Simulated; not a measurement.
Isoelectronic series with 22 electrons, all held in the configuration [Ar] 3d2 4s2, which need not be the ground one along the series. All-electron calculation, scalar-relativistic Kohn-Sham, r2SCAN, spin-polarised, spherical densities, finite nucleus; open shells are filled with parallel spins first (spin-orbit coupling, left out, can overturn this in heavy ions); meta-GGA in the generalised Kohn-Sham scheme; Fermi nuclear charge, rms radius of each element as measured or else 0.836 A^(1/3) + 0.57 fm. Program: a radial shooting solver on a logarithmic mesh with Libxc functionals. Total energies (hartree) and mean radii <r> (bohr):

ion    E (hartree)  4s down   4s up    3d up
Ti      -853.77453    3.711   3.434    1.577
Zn8+   -1767.14217    1.436   1.424   0.6142
Sr16+  -3034.29394   0.9426  0.9383   0.4095
Pd24+  -4666.66780   0.7041  0.7018   0.3092
Xe32+  -6680.53218   0.5606  0.5592   0.2487
Sm40+   -9097.3630   0.4638  0.4629   0.2080
Yb48+  -11945.1652   0.3936  0.3930   0.1785
Pt56+  -15260.5701   0.3400  0.3395   0.1563
Rn64+  -19091.5063   0.2973  0.2969   0.1388
Pu72+  -23502.9389   0.2623  0.2620   0.1246
No80+  -28586.1764   0.2327  0.2324   0.1130
Ds88+  -34466.6860   0.2070  0.2067   0.1032
Og96+  -41336.3550   0.1841  0.1839  0.09481

Run times: 13 timed runs behind this needed 0.13 to 0.19 s of wall time each (median 0.15 s), on one thread (processor not recorded).
